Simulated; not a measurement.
**Reading a saddle point**

A first-order saddle point of CH9NSi2, closed shell, PBE0-D4/def2-TZVP, with one imaginary mode of 1568i cm⁻¹:

```xyz
13
angstrom
Si 0.0393 -0.1607 1.3663
N -0.4644 1.2958 0.2774
C 0.2368 1.4658 -0.9732
H 0.4493 1.3926 1.3238
H -1.1992 -0.3269 2.1933
Si 0.2092 -2.1172 0.0688
H -1.4147 1.6446 0.2846
H 1.2952 1.2276 -0.8113
H -0.1310 0.7873 -1.7526
H 0.1715 2.4939 -1.3370
H 0.5849 -3.2499 0.9605
H -1.0537 -2.4793 -0.6401
H 1.2767 -1.9737 -0.9607
```

Computed with an electronic-structure code (basis: def2-TZVPP and def2-QZVPP); correlated methods freeze the cores. Extrapolation: Hartree–Fock as exp(−7.88 √X), correlation as X^−2.97.

**Question.** Which contacts change along the imaginary mode, and what lies on either side? (A judgement: the text doesn't fix the answer.)

**Answer.** Computed: The step is CH₉NSi₂ ([CH3][NH][SiH2][SiH3]) → Si₂H₄ ([SiH][SiH3]) + CH₅N ([CH3][NH2]) (still joined by a long Si–N bond), with the molecules in contact on both sides. Shortening one way: N2–H4; lengthening the same way: Si1–N2, Si1–H4.
```csv
pair,one side (Å),saddle (Å),other side (Å)
N2–H4,2.61,1.39,1.02
Si1–N2,1.72,1.89,2.01
Si1–H4,1.49,1.61,2.50
```

**Question.** Which side is lower, and how far does the saddle lie above each? (To be estimated.)

**Answer.** Computed: The side with Si1–N2, Si1–H4 short is lower by 119.2 kJ/mol; the saddle lies 283.6 kJ/mol above it and 164.4 kJ/mol above the other (CCSD(T) at an estimated basis limit (MP2 extrapolated from triple and quadruple zeta, plus CCSD(T) − MP2 in triple zeta); electronic energies).

No T1 diagnostic of these runs exceeds 0.015. The restricted Hartree–Fock reference is unstable towards an unrestricted one at one or more of these structures.

Losses and insertions of silylenes and their heavier kin drive the gas-phase chemistry of silicon and germanium vapour deposition.

Labels in which every atom is bracketed show which atoms are joined, not bond orders.

For scale, one of the runs: CCSD(T)/def2-TZVPP, 272 basis functions, launched by `dft run in.yaml --threads 4 --pin off --events-out ev --progress --plain --max-ram 9574MiB`. The run took 2.9 min on 4 CPU threads of an Intel Xeon (shared host), with 6.8 GiB of host memory at its peak.
